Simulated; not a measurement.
Reaction (redistribution): `BN(C)[SiH2][SiH3]` + `FBN[SiH3]` → `BN(C)[SiH3]` + `FBN([SiH3])[SiH3]`

Isolated molecules relaxed with PBE0-D4/def2-TZVP; ΔE leaves out vibrations. CCSD(T)/CBS adds triple-zeta CCSD(T) − MP2 to the extrapolated MP2 energy (def2 sets, frozen cores). Functionals use def2-TZVPP. Each species was taken in one conformer, which may not be the lowest.

`BN(C)[SiH2][SiH3]`:

Z-matrix (Å, degrees):
```
C
N 1 1.458
H 1 1.095 2 111.0
H 1 1.090 2 109.8 3 120.1
H 1 1.094 2 111.0 3 -119.9
Si 2 1.758 1 115.8 3 60.0
B 2 1.393 1 121.8 3 -120.0
Si 6 2.336 2 112.2 1 -180.0
H 6 1.492 2 108.4 1 -57.4
H 6 1.492 2 108.4 1 57.4
H 7 1.200 2 119.4 1 180.0
H 7 1.199 2 119.8 1 -0.0
H 8 1.486 6 111.3 2 61.3
H 8 1.486 6 111.3 2 -61.3
H 8 1.490 6 107.3 2 180.0
```

`FBN[SiH3]`:

```xyz
9

F    -0.433   -0.360    2.022
B     0.715   -0.111    1.380
N     0.668    0.090   -0.005
Si   -0.763    0.050   -1.010
H     1.729   -0.072    2.013
H     1.548    0.275   -0.462
H    -1.420   -1.279   -0.946
H    -1.735    1.090   -0.594
H    -0.310    0.316   -2.398
```

`BN(C)[SiH3]`:

Z-matrix (Å, degrees):
```
C
N 1 1.458
H 1 1.090 2 109.8
H 1 1.095 2 111.1 3 120.0
H 1 1.095 2 111.1 3 -120.0
Si 2 1.751 1 115.8 3 -180.0
B 2 1.396 1 121.9 3 0.1
H 6 1.488 2 109.3 1 -58.8
H 6 1.488 2 109.3 1 58.7
H 6 1.479 2 109.3 1 180.0
H 7 1.197 2 119.3 1 180.0
H 7 1.200 2 119.3 1 -0.0
```

`FBN([SiH3])[SiH3]`:

Z-matrix (Å, degrees):
```
Si
N 1 1.749
H 1 1.485 2 109.9
H 1 1.482 2 108.6 3 -120.4
H 1 1.485 2 109.9 3 119.1
B 2 1.409 1 121.5 3 119.9
Si 2 1.759 1 119.3 3 -60.0
F 6 1.339 2 118.6 1 -179.9
H 6 1.196 2 123.5 1 0.0
H 7 1.486 2 106.0 1 -0.0
H 7 1.482 2 110.9 1 -118.7
H 7 1.482 2 110.9 1 118.7
```

CCSD(T)/CBS gives -10.9 kcal/mol.

(1) Another level gave -8.4 kcal/mol. Which?
A. PBE/def2-TZVPP
B. B97M-V/def2-TZVPP
C. PBE-QIDH/def2-TZVPP
D. CCSD/def2-TZVPP

(2) What do rigid-rotor, harmonic-oscillator terms from PBE0-D4/def2-TZVP frequencies (298.15 K, 1 bar) make of the CCSD(T)/CBS value? (Estimate.)

Largest T1 diagnostic among the species: 0.013.

Answers

(1) B. B97M-V -8.4, PBE-QIDH -10.0, PBE -5.4, CCSD/def2-TZVPP -11.3 kcal/mol.

(2) The program gave: ΔZPE = -1.1 kcal/mol, ΔH = -12.2 kcal/mol, ΔS = -8 J/(mol·K), ΔG = -11.6 kcal/mol.

In def2-TZVPP, CCSD(T) changes the Hartree–Fock value by +2.8 kcal/mol (the triples alone add +0.3 kcal/mol) and MP2 changes it by +0.9 kcal/mol. From PBE to PBE0 (25 % exact exchange), in def2-TZVPP and without D4, ΔE moves by −1.5 kcal/mol. Leaving LDA and LC-ωPBE aside and taking each functional with its dispersion term where it has one, the values, not all of them listed here, spread over 6.1 kcal/mol, from BHLYP-D4 to PBE-D4.

CCSD(T)/CBS has its own doubt, a few kJ/mol and more with outer-core shells, so smaller differences from it don't rank the levels.

Wall times of runs on species here (9 to 15 atoms): LC-wPBE/def2-TZVPP single point (2 runs), 1.7 to 4 s each; PBE-D4/def2-TZVPP single point (4 runs), 1.6 to 4.5 s each; BHLYP-D4/def2-TZVPP single point (4 runs), 1.8 to 4.9 s each; B97M-V/def2-TZVPP single point (4 runs), 4.3 to 18 s each; PBE0-D4/def2-TZVP vibrational analysis (4 runs), 58 s to 4.5 min each; CCSD(T)/def2-TZVPP single point (4 runs), 27 s to 18 min each. They ran on 2 to 4 threads of Arm Neoverse V1 or Intel Xeon 6975P-C (where recorded). Some hosts were shared, so the times are rough. The program was a development build.
